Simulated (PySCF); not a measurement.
PySCF input for TiF₃, SMILES [F][Ti]([F])[F] (connectivity only; charge and spin as stated), neutral, multiplicity 2, PBE/def2-TZVPD. The structure is a stationary point at B3LYP-D3(BJ)/def2-SVP. The multiplicity is an assumed one; other spin states were not compared. The isomer is the one that the SMILES or the coordinates give; other isomers of the formula were not compared.

```python
import numpy as np
from pyscf import gto, scf, dft, lo
from pyscf.data import radii
from pyscf.prop.polarizability import uks as pol

mol = gto.M(
    atom='''
    Ti   -0.00000000   -0.00000000    0.00000000
    F    -1.76105733   -0.00000000    0.00000000
    F     0.88052867    1.52512039    0.00000000
    F     0.88052867   -1.52512039    0.00000000
    ''',
    basis='def2-TZVPD',
    charge=0,
    spin=1,
    max_memory=1600,
    verbose=4,
)
mf = dft.UKS(mol, xc='pbe').density_fit(auxbasis='def2-universal-jkfit')
mf.grids.level = 3
mf.conv_tol = 1e-10
mf.max_cycle = 100
mf.kernel()
fine, coarse = mf.grids, dft.Grids(mol).set(level=1).build(with_non0tab=True)
for _ in range(3):  # follow internal instabilities
    mf.grids = coarse
    mo, _, stable, _ = mf.stability(return_status=True, nroots=4)
    mf.grids = fine
    if stable:
        break
    mf.kernel(mf.make_rdm1(mo, mf.mo_occ))
mf.analyze()

# [left out here: the lines that compute and print the populations, bond orders and multipoles]
```

Program output:

```
PySCF version 2.14.0

[INPUT] verbose = 4
[INPUT] num. atoms = 4
[INPUT] num. electrons = 49
[INPUT] charge = 0
[INPUT] spin (= nelec alpha-beta = 2S) = 1
[INPUT] symmetry False subgroup None
[INPUT] Mole.unit = angstrom
[INPUT] Symbol           X                Y                Z      unit          X                Y                Z       unit  Magmom
[INPUT]  1 Ti     0.000000000000   0.000000000000   0.000000000000 AA    0.000000000000   0.000000000000   0.000000000000 Bohr   0.0
[INPUT]  2 F     -1.761057330000   0.000000000000   0.000000000000 AA   -3.327916043358   0.000000000000   0.000000000000 Bohr   0.0
[INPUT]  3 F      0.880528670000   1.525120390000   0.000000000000 AA    1.663958031128   2.882059844090   0.000000000000 Bohr   0.0
[INPUT]  4 F      0.880528670000  -1.525120390000   0.000000000000 AA    1.663958031128  -2.882059844090   0.000000000000 Bohr   0.0

nuclear repulsion = 220.647427405048
number of shells = 58
number of NR pGTOs = 260
number of NR cGTOs = 168
basis = def2-TZVPD
ecp = {}


[settings echo left out]
init E= -1148.68778297327
  alpha nocc = 25  HOMO = -0.179716511903217  LUMO = -0.165550533773564
  beta  nocc = 24  HOMO = -0.49463986259406  LUMO = -0.179716511903218

WARN: HOMO -0.179716511903217 >= LUMO -0.179716511903218

cycle= 1 E= -1148.61063705754  delta_E= 0.0771  |g|= 0.857  |ddm|= 1.46
  alpha nocc = 25  HOMO = -0.203292124246253  LUMO = -0.171459550453253
  beta  nocc = 24  HOMO = -0.22470020857043  LUMO = -0.203064788500996

WARN: HOMO -0.203292124246253 >= LUMO -0.203064788500996

cycle= 2 E= -1135.66137460451  delta_E= 12.9  |g|=  6.7  |ddm|= 2.15
  alpha nocc = 25  HOMO = -0.149567610931108  LUMO = -0.0703599149008466
  beta  nocc = 24  HOMO = -0.281506262883206  LUMO = -0.098565587093586
  HOMO = -0.149567610931  LUMO = -0.0985655870936  gap/eV = 1.38784
cycle= 3 E= -1148.67197567424  delta_E=  -13  |g|= 0.798  |ddm|= 1.81
  alpha nocc = 25  HOMO = -0.223880471882897  LUMO = -0.170156516893606
[...]
spin_pop of  2 F 2px      -0.00223
spin_pop of  2 F 2py       0.00040
spin_pop of  2 F 2pz      -0.00928
spin_pop of  2 F 3px       0.00026
spin_pop of  2 F 3py       0.00062
spin_pop of  2 F 3pz       0.00014
spin_pop of  2 F 4px       0.00000
spin_pop of  2 F 4py       0.00000
spin_pop of  2 F 4pz       0.00001
spin_pop of  2 F 5px       0.00000
spin_pop of  2 F 5py       0.00001
spin_pop of  2 F 5pz      -0.00001
spin_pop of  2 F 3dxy      0.00000
spin_pop of  2 F 3dyz      0.00003
spin_pop of  2 F 3dz^2     0.00000
spin_pop of  2 F 3dxz      0.00001
spin_pop of  2 F 3dx2-y2   -0.00000
spin_pop of  2 F 4dxy      0.00004
spin_pop of  2 F 4dyz      0.00005
spin_pop of  2 F 4dz^2    -0.00000
spin_pop of  2 F 4dxz      0.00002
spin_pop of  2 F 4dx2-y2    0.00002
spin_pop of  2 F 5dxy      0.00004
spin_pop of  2 F 5dyz      0.00005
spin_pop of  2 F 5dz^2     0.00001
spin_pop of  2 F 5dxz      0.00002
spin_pop of  2 F 5dx2-y2    0.00002
spin_pop of  2 F 4f-3     -0.00000
spin_pop of  2 F 4f-2      0.00000
spin_pop of  2 F 4f-1      0.00000
spin_pop of  2 F 4f+0      0.00000
spin_pop of  2 F 4f+1      0.00000
spin_pop of  2 F 4f+2      0.00000
spin_pop of  2 F 4f+3      0.00000
spin_pop of  3 F 1s        0.00000
spin_pop of  3 F 2s        0.00014
spin_pop of  3 F 3s        0.00008
spin_pop of  3 F 4s        0.00003
spin_pop of  3 F 5s        0.00006
spin_pop of  3 F 6s        0.00004
spin_pop of  3 F 2px      -0.00223
spin_pop of  3 F 2py       0.00040
spin_pop of  3 F 2pz      -0.00928
spin_pop of  3 F 3px       0.00026
spin_pop of  3 F 3py       0.00062
spin_pop of  3 F 3pz       0.00014
spin_pop of  3 F 4px       0.00000
spin_pop of  3 F 4py       0.00000
spin_pop of  3 F 4pz       0.00001
spin_pop of  3 F 5px       0.00000
spin_pop of  3 F 5py       0.00001
spin_pop of  3 F 5pz      -0.00001
spin_pop of  3 F 3dxy      0.00000
spin_pop of  3 F 3dyz      0.00003
spin_pop of  3 F 3dz^2     0.00000
spin_pop of  3 F 3dxz      0.00001
spin_pop of  3 F 3dx2-y2   -0.00000
spin_pop of  3 F 4dxy      0.00004
spin_pop of  3 F 4dyz      0.00005
spin_pop of  3 F 4dz^2    -0.00000
spin_pop of  3 F 4dxz      0.00002
spin_pop of  3 F 4dx2-y2    0.00002
spin_pop of  3 F 5dxy      0.00004
spin_pop of  3 F 5dyz      0.00005
spin_pop of  3 F 5dz^2     0.00001
spin_pop of  3 F 5dxz      0.00002
spin_pop of  3 F 5dx2-y2    0.00002
spin_pop of  3 F 4f-3     -0.00000
spin_pop of  3 F 4f-2      0.00000
spin_pop of  3 F 4f-1      0.00000
spin_pop of  3 F 4f+0      0.00000
spin_pop of  3 F 4f+1      0.00000
spin_pop of  3 F 4f+2      0.00000
spin_pop of  3 F 4f+3      0.00000
 ** Mulliken Spin Density (per atom)  **
spin density of  0 Ti =      1.02825
spin density of  1 F =     -0.00941
spin density of  2 F =     -0.00942
spin density of  3 F =     -0.00942
 ** Mulliken pop alpha/beta on meta-lowdin orthogonal AOs **
 ** Mulliken pop       alpha | beta **
pop of  0 Ti 1s        1.00000 | 1.00000
pop of  0 Ti 2s        0.99990 | 0.99990
pop of  0 Ti 3s        0.99993 | 0.99994
pop of  0 Ti 4s        0.29244 | 0.07599
pop of  0 Ti 5s        0.00308 | 0.00074
pop of  0 Ti 6s        0.00029 | 0.00013
pop of  0 Ti 2px       0.99997 | 0.99998
pop of  0 Ti 2py       0.99997 | 0.99998
pop of  0 Ti 2pz       0.99998 | 0.99998
pop of  0 Ti 3px       0.99961 | 0.99963
pop of  0 Ti 3py       0.99961 | 0.99963
pop of  0 Ti 3pz       0.99996 | 0.99989
pop of  0 Ti 4px       0.00127 | 0.00113
pop of  0 Ti 4py       0.00127 | 0.00113
pop of  0 Ti 4pz       0.00303 | 0.00193
pop of  0 Ti 5px       0.00090 | 0.00085
pop of  0 Ti 5py       0.00090 | 0.00085
pop of  0 Ti 5pz       0.00038 | 0.00038
pop of  0 Ti 6px       0.00008 | 0.00008
pop of  0 Ti 6py       0.00008 | 0.00008
pop of  0 Ti 6pz       0.00022 | 0.00018
pop of  0 Ti 3dxy      0.22995 | 0.21592
pop of  0 Ti 3dyz      0.12315 | 0.11031
pop of  0 Ti 3dz^2     0.83311 | 0.08030
pop of  0 Ti 3dxz      0.12315 | 0.11031
pop of  0 Ti 3dx2-y2    0.22995 | 0.21592
pop of  0 Ti 4dxy      0.00122 | 0.00109
pop of  0 Ti 4dyz      0.00001 | 0.00000
pop of  0 Ti 4dz^2     0.00145 | 0.00080
pop of  0 Ti 4dxz      0.00001 | 0.00000
pop of  0 Ti 4dx2-y2    0.00122 | 0.00109
pop of  0 Ti 5dxy      0.00024 | 0.00026
pop of  0 Ti 5dyz      0.00009 | 0.00007
pop of  0 Ti 5dz^2     0.00026 | 0.00005
pop of  0 Ti 5dxz      0.00009 | 0.00007
pop of  0 Ti 5dx2-y2    0.00024 | 0.00026
pop of  0 Ti 6dxy      0.00011 | 0.00011
pop of  0 Ti 6dyz      0.00006 | 0.00005
pop of  0 Ti 6dz^2     0.00015 | 0.00004
pop of  0 Ti 6dxz      0.00006 | 0.00005
pop of  0 Ti 6dx2-y2    0.00011 | 0.00011
pop of  0 Ti 4f-3      0.00133 | 0.00131
pop of  0 Ti 4f-2      0.00045 | 0.00044
pop of  0 Ti 4f-1      0.00019 | 0.00021
pop of  0 Ti 4f+0      0.00040 | 0.00047
pop of  0 Ti 4f+1      0.00019 | 0.00021
pop of  0 Ti 4f+2      0.00045 | 0.00044
pop of  0 Ti 4f+3      0.00057 | 0.00053
pop of  1 F 1s        0.99998 | 0.99998
pop of  1 F 2s        0.95850 | 0.95836
pop of  1 F 3s        0.00089 | 0.00082
pop of  1 F 4s        0.00010 | 0.00007
pop of  1 F 5s        0.00010 | 0.00004
pop of  1 F 6s        0.00007 | 0.00003
pop of  1 F 2px       0.89563 | 0.89391
pop of  1 F 2py       0.93933 | 0.94288
pop of  1 F 2pz       0.91351 | 0.92279
pop of  1 F 3px       0.00127 | 0.00047
pop of  1 F 3py       0.00137 | 0.00129
pop of  1 F 3pz       0.00108 | 0.00094
pop of  1 F 4px       0.00012 | 0.00012
pop of  1 F 4py       0.00007 | 0.00007
pop of  1 F 4pz       0.00008 | 0.00007
pop of  1 F 5px       0.00012 | 0.00010
pop of  1 F 5py       0.00018 | 0.00018
pop of  1 F 5pz       0.00011 | 0.00013
pop of  1 F 3dxy      0.00067 | 0.00067
pop of  1 F 3dyz      0.00000 | 0.00000
pop of  1 F 3dz^2     0.00021 | 0.00020
pop of  1 F 3dxz      0.00074 | 0.00070
pop of  1 F 3dx2-y2    0.00060 | 0.00060
pop of  1 F 4dxy      0.00029 | 0.00028
pop of  1 F 4dyz      0.00001 | 0.00001
pop of  1 F 4dz^2     0.00006 | 0.00006
pop of  1 F 4dxz      0.00037 | 0.00031
pop of  1 F 4dx2-y2    0.00023 | 0.00018
pop of  1 F 5dxy      0.00017 | 0.00016
pop of  1 F 5dyz      0.00002 | 0.00002
pop of  1 F 5dz^2     0.00003 | 0.00002
pop of  1 F 5dxz      0.00023 | 0.00016
pop of  1 F 5dx2-y2    0.00012 | 0.00008
pop of  1 F 4f-3      0.00001 | 0.00001
pop of  1 F 4f-2      0.00000 | 0.00000
pop of  1 F 4f-1      0.00000 | 0.00000
pop of  1 F 4f+0      0.00000 | 0.00000
pop of  1 F 4f+1      0.00000 | 0.00000
pop of  1 F 4f+2      0.00000 | 0.00000
pop of  1 F 4f+3      0.00001 | 0.00001
pop of  2 F 1s        0.99998 | 0.99998
pop of  2 F 2s        0.95850 | 0.95836
pop of  2 F 3s        0.00089 | 0.00082
pop of  2 F 4s        0.00010 | 0.00007
pop of  2 F 5s        0.00010 | 0.00004
pop of  2 F 6s        0.00007 | 0.00003
pop of  2 F 2px       0.92840 | 0.93064
pop of  2 F 2py       0.90655 | 0.90615
pop of  2 F 2pz       0.91351 | 0.92279
pop of  2 F 3px       0.00135 | 0.00109
pop of  2 F 3py       0.00129 | 0.00067
pop of  2 F 3pz       0.00108 | 0.00094
pop of  2 F 4px       0.00008 | 0.00008
pop of  2 F 4py       0.00011 | 0.00010
pop of  2 F 4pz       0.00008 | 0.00007
pop of  2 F 5px       0.00016 | 0.00016
pop of  2 F 5py       0.00013 | 0.00012
pop of  2 F 5pz       0.00011 | 0.00013
pop of  2 F 3dxy      0.00062 | 0.00062
pop of  2 F 3dyz      0.00055 | 0.00053
pop of  2 F 3dz^2     0.00021 | 0.00020
pop of  2 F 3dxz      0.00019 | 0.00018
pop of  2 F 3dx2-y2    0.00065 | 0.00065
pop of  2 F 4dxy      0.00024 | 0.00021
pop of  2 F 4dyz      0.00028 | 0.00023
pop of  2 F 4dz^2     0.00006 | 0.00006
pop of  2 F 4dxz      0.00010 | 0.00009
pop of  2 F 4dx2-y2    0.00028 | 0.00026
pop of  2 F 5dxy      0.00014 | 0.00010
pop of  2 F 5dyz      0.00018 | 0.00013
pop of  2 F 5dz^2     0.00003 | 0.00002
pop of  2 F 5dxz      0.00008 | 0.00006
pop of  2 F 5dx2-y2    0.00016 | 0.00014
pop of  2 F 4f-3      0.00001 | 0.00001
pop of  2 F 4f-2      0.00000 | 0.00000
pop of  2 F 4f-1      0.00000 | 0.00000
pop of  2 F 4f+0      0.00000 | 0.00000
pop of  2 F 4f+1      0.00000 | 0.00000
pop of  2 F 4f+2      0.00000 | 0.00000
pop of  2 F 4f+3      0.00001 | 0.00001
pop of  3 F 1s        0.99998 | 0.99998
pop of  3 F 2s        0.95850 | 0.95836
pop of  3 F 3s        0.00089 | 0.00082
pop of  3 F 4s        0.00010 | 0.00007
pop of  3 F 5s        0.00010 | 0.00004
pop of  3 F 6s        0.00007 | 0.00003
pop of  3 F 2px       0.92840 | 0.93064
pop of  3 F 2py       0.90655 | 0.90615
pop of  3 F 2pz       0.91351 | 0.92279
pop of  3 F 3px       0.00135 | 0.00109
pop of  3 F 3py       0.00129 | 0.00067
pop of  3 F 3pz       0.00108 | 0.00094
pop of  3 F 4px       0.00008 | 0.00008
pop of  3 F 4py       0.00011 | 0.00010
pop of  3 F 4pz       0.00008 | 0.00007
pop of  3 F 5px       0.00016 | 0.00016
pop of  3 F 5py       0.00013 | 0.00012
pop of  3 F 5pz       0.00011 | 0.00013
pop of  3 F 3dxy      0.00062 | 0.00062
pop of  3 F 3dyz      0.00055 | 0.00053
pop of  3 F 3dz^2     0.00021 | 0.00020
pop of  3 F 3dxz      0.00019 | 0.00018
pop of  3 F 3dx2-y2    0.00065 | 0.00065
pop of  3 F 4dxy      0.00024 | 0.00021
pop of  3 F 4dyz      0.00028 | 0.00023
pop of  3 F 4dz^2     0.00006 | 0.00006
pop of  3 F 4dxz      0.00010 | 0.00009
pop of  3 F 4dx2-y2    0.00028 | 0.00026
pop of  3 F 5dxy      0.00014 | 0.00010
pop of  3 F 5dyz      0.00018 | 0.00013
pop of  3 F 5dz^2     0.00003 | 0.00002
pop of  3 F 5dxz      0.00008 | 0.00006
pop of  3 F 5dx2-y2    0.00016 | 0.00014
pop of  3 F 4f-3      0.00001 | 0.00001
pop of  3 F 4f-2      0.00000 | 0.00000
pop of  3 F 4f-1      0.00000 | 0.00000
pop of  3 F 4f+0      0.00000 | 0.00000
pop of  3 F 4f+1      0.00000 | 0.00000
pop of  3 F 4f+2      0.00000 | 0.00000
pop of  3 F 4f+3      0.00001 | 0.00001
In total            25.00000 | 24.00000
 [note: PySCF takes these on meta-Lowdin orbitals]
 ** Mulliken atomic charges   ( Nelec_alpha | Nelec_beta ) **
charge of  0Ti =      1.32607  (    10.85109      9.82284 )
charge of  1F =     -0.44202  (     4.71631      4.72572 )
charge of  2F =     -0.44202  (     4.71630      4.72572 )
charge of  3F =     -0.44202  (     4.71630      4.72572 )
Dipole moment(X, Y, Z, Debye):  0.00001, -0.00000, -0.00000
Mulliken charges [ 1.6673 -0.5558 -0.5558 -0.5558] spin [ 1.0195 -0.0065 -0.0065 -0.0065]
lowdin charges [ 1.1438 -0.3813 -0.3813 -0.3813] spin [0.9238 0.0254 0.0254 0.0254]
meta_lowdin charges [ 1.3261 -0.442  -0.442  -0.442 ] spin [ 1.0282 -0.0094 -0.0094 -0.0094]
bond order Ti1-F2: Mayer 0.800, Wiberg (Lowdin) 1.748
bond order Ti1-F3: Mayer 0.800, Wiberg (Lowdin) 1.748
bond order F2-F3: Mayer 0.042, Wiberg (Lowdin) 0.107
bond order Ti1-F4: Mayer 0.800, Wiberg (Lowdin) 1.748
bond order F2-F4: Mayer 0.042, Wiberg (Lowdin) 0.107
bond order F3-F4: Mayer 0.042, Wiberg (Lowdin) 0.107
dipole / D [ 0. -0. -0.] traceless quadrupole (Buckingham) / D A [[-3.2684 -0.     -0.    ]
 [-0.     -3.2684 -0.    ]
 [-0.     -0.      6.5368]]
ESP charges [ 0.9154 -0.3053 -0.3051 -0.3051]
Isotropic polarizability 37.282622382
Polarizability anisotropy 1.1776571944
```

The run converged.
